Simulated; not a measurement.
All-electron atom: Cf+ in [Rn] 5f10 7s1 (the NIST ground configuration).

All-electron calculation, scalar-relativistic Kohn-Sham, LDA (Slater exchange, VWN5 correlation), spin-polarised, spherical densities, point nucleus; open shells are filled with parallel spins first (spin-orbit coupling, left out, can overturn this in heavy ions); hard spherical wall at 3.5 bohr. Program: a radial shooting solver on a logarithmic mesh with Libxc functionals.

Energy parts (eV):
part                       energy
total                  -896036.95
kinetic                1088157.54
electron-nucleus      -2300781.85
Hartree                 330599.98
exchange-correlation    -14012.62

Orbitals (lengths in bohr, moments of r in powers of bohr; r(max) is where P^2 peaks):
\begin{tabular}{lrrrr}
orbital & occ. & eigenvalue (eV) & r(max) & <r^4> \\ \hline
1s up & 1 & -135735.2 & 0.007190 & 1.381e-07 \\
1s down & 1 & -135735.2 & 0.007190 & 1.381e-07 \\
2s up & 1 & -26011.65 & 0.04364 & 0.00001831 \\
2s down & 1 & -26011.60 & 0.04364 & 0.00001831 \\
2p up & 3 & -21059.82 & 0.03807 & 0.00001796 \\
2p down & 3 & -21059.78 & 0.03807 & 0.00001796 \\
3s up & 1 & -6695.977 & 0.1241 & 0.0006451 \\
3s down & 1 & -6695.472 & 0.1241 & 0.0006450 \\
3p up & 3 & -5343.361 & 0.1287 & 0.0008133 \\
3p down & 3 & -5342.833 & 0.1287 & 0.0008132 \\
3d up & 5 & -4290.708 & 0.1055 & 0.0006335 \\
3d down & 5 & -4290.275 & 0.1055 & 0.0006334 \\
4s up & 1 & -1765.053 & 0.2755 & 0.01263 \\
4s down & 1 & -1764.665 & 0.2755 & 0.01263 \\
4p up & 3 & -1324.909 & 0.2980 & 0.01823 \\
4p down & 3 & -1324.545 & 0.2980 & 0.01822 \\
4d up & 5 & -924.5354 & 0.3005 & 0.02248 \\
4d down & 5 & -924.1348 & 0.3005 & 0.02245 \\
4f up & 7 & -514.1993 & 0.2574 & 0.02342 \\
4f down & 7 & -513.6562 & 0.2575 & 0.02337 \\
5s up & 1 & -402.0963 & 0.5628 & 0.2098 \\
5s down & 1 & -400.5065 & 0.5623 & 0.2088 \\
5p up & 3 & -261.8236 & 0.6298 & 0.3566 \\
5p down & 3 & -259.8562 & 0.6291 & 0.3548 \\
5d up & 5 & -126.4066 & 0.7046 & 0.7031 \\
5d down & 5 & -124.1384 & 0.7035 & 0.7011 \\
6s up & 1 & -57.5906 & 1.188 & 5.176 \\
6s down & 1 & -55.4628 & 1.190 & 5.253 \\
6p up & 3 & -25.4861 & 1.451 & 11.41 \\
6p down & 3 & -23.7174 & 1.457 & 11.54 \\
5f up & 7 & -4.7141 & 0.8764 & 4.703 \\
5f down & 3 & -2.4452 & 0.8755 & 4.869 \\
6d up & 0 & 3.5860 & 1.957 & 23.02 \\
6d down & 0 & 5.1187 & 1.959 & 23.10 \\
7s up & 1 & 8.8768 & 2.408 & 34.07 \\
7s down & 0 & 10.5199 & 2.411 & 34.12 \\
7p up & 0 & 27.1154 & 2.597 & 36.78 \\
7p down & 0 & 28.8034 & 2.601 & 36.83 \\
6f up & 0 & 33.8087 & 2.457 & 34.02 \\
6f down & 0 & 35.4307 & 2.461 & 33.96 \\
\end{tabular}

The highest occupied level is 7s up at 8.877 eV. The configuration is held as typed, so some empty levels lie below it. Summed over all electrons, <r^2> = 57.19 bohr^2, which gives a Langevin (diamagnetic) susceptibility term of -45.3 x 10^-6 cm^3/mol. Spin moment in Bohr magnetons: 5. The pressure on the wall is 278 GPa.

The run behind this took 0.31 s of wall time on one thread (processor not recorded).
